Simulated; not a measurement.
Calculated with an electronic-structure code (gas phase, PBE0-D4/def2-TZVP geometries, no zero-point term in ΔE). CCSD(T)/CBS is the MP2 limit (def2-TZVPP, def2-QZVPP) plus CCSD(T) − MP2 in def2-TZVPP, frozen cores. This one scheme is used for every species. DFT in def2-TZVPP. HSE06 is defined as in plane-wave codes. For Mg outer-core shells are correlated without core-valence functions, which leaves a few kJ/mol of doubt a bond. Each species was taken in one conformer, which may not be the lowest.

`C[O][Mg][S]C` + NH₃ → `C[S][Mg][NH2]` + CH₃OH  (ligand exchange at a Mg–O bond)

Task: Is it downhill or uphill in electronic energy at CCSD(T)/CBS, and by how much? (An estimate is asked.)

Result: Computed: Uphill: ΔE = +15.1 kcal/mol.

Task: What do these levels give: LDA (SPW92), PBE-D4, BLYP-D4, r2SCAN0, HSE06, MP2/CBS(def2)? (An estimate is asked.)

Result: the program gave: LDA (SPW92) 13.9, PBE-D4 13.9, BLYP-D4 14.9, r2SCAN0 15.0, HSE06 14.0, MP2/CBS(def2) 15.5 kcal/mol.

Largest T1 diagnostic among the species: 0.010.

In def2-TZVPP, CCSD(T) changes the Hartree–Fock value by −1.3 kcal/mol (the triples alone add −0.2 kcal/mol) and MP2 changes it by −0.9 kcal/mol. Leaving LDA and LC-ωPBE aside and taking each functional with its dispersion term where it has one, the values, not all of them listed here, spread over 1.6 kcal/mol, from revPBE-D4 to BHLYP-D4. At CCSD(T), def2-SVP lies +2.9 kcal/mol from the extrapolated value and def2-TZVPP −0.8 kcal/mol.

Wall times of runs on species here (4 to 11 atoms): LC-wPBE/def2-TZVPP single point (2 runs), 0.75 to 1.4 s each; PBE0-D4/def2-TZVPP single point (4 runs), 0.46 to 3.1 s each; PBE0-D4/def2-TZVP relaxation (4 runs), 2.4 to 22 s each; PBE0-D4/def2-TZVP vibrational analysis (4 runs), 7.5 s to 2.2 min each. They ran on 2 to 4 threads of AMD EPYC 7R13 or Intel Xeon 6975P-C (where recorded). Some hosts were shared, and the program was a development build.
